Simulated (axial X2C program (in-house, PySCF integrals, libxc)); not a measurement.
# Working with the constants of FrH

A bond curve at the CCSD(T) level, two-component, was computed with an in-house all-electron X2C program for linear molecules (integrals from PySCF) (basis Fr dyall-cv3z [16s18p12d6f1g], H dyall-v3z [6s2p1d] (cores contracted in-house)) for the state Ω = 0 (closed shell). Its fit gives Re = 2.5410 Å, ωe = 895.0 cm⁻¹, ωexe = 12 cm⁻¹ and αe = 5.664e-02 cm⁻¹; the masses are 223.0197 and 1.0078 u. Two-component means X2C with spin–orbit coupling and atomic mean-field Coulomb and Gaunt terms.

Correlated methods: 10 electrons correlated (number of frozen shells: Fr 5 s, 4 p, 3 d, 1 f; H none), 228 virtual spin orbitals or spinors in MP2, 90 natural virtuals in coupled cluster.

Problem. Find the reduced mass, Be and the force constant.

Solution. From the CCSD(T) values: μ = 1.0033 u. Be = 16.8576/(μ Re²) = 2.602 cm⁻¹. k = 5.8918×10⁻⁷ μ ωe² = 0.473 mdyn/Å.

Problem. Give B0, the J = 1←0 line in GHz and the most populated J at 300 K (kT = 208.5 cm⁻¹).

Solution. B0 = Be − αe/2 = 2.574 cm⁻¹; 2B0 = 154.3 GHz; J(max) ≈ √(kT/2B0) − 1/2 = 5.9, so J = 6.

Problem. Where do the fundamental and the first overtone lie?

Solution. ν(1←0) = ωe − 2ωexe = 871.0 cm⁻¹; ν(2←0) = 2ωe − 6ωexe = 1718.0 cm⁻¹.

Problem. Estimate De from a Morse curve and compare with the computed well depth of 1.647 eV to Fr + H.

Solution. De(Morse) = ωe²/(4ωexe) = 2.069 eV against 1.647 eV computed, a ratio of 1.26. The extrapolation overshoots: the well softens faster than a Morse curve, or the lowest atomic limit lies below the one to which the curve heads.

Problem. A Morse curve ties αe to the other constants (Pekeris). How well does that hold?

Solution. αe(Morse) = 6Be²/ωe × (√(ωexe/Be) − 1) = 5.209e-02 cm⁻¹; the CCSD(T) curve gives 5.664e-02 cm⁻¹, a ratio of 0.92.

The state is one determinant whose occupation by symmetry is held fixed; it was picked as the lowest of a PBE0 search that is not exhaustive. Dissociation energies refer to the lowest single-determinant-based atoms at the same level and basis. Coupled cluster ran in a truncated set of natural virtual spinors; the MP2 energy of the rest was added. (T) has no such correction and the atoms are truncated less, which lowers De at CCSD(T) by a hundredth of an eV or more.

Cost: the calculation behind this (2 atoms in its input) needed 22 s of wall time on one thread of Arm Neoverse V1. The host was shared with other jobs, which can slow a run.
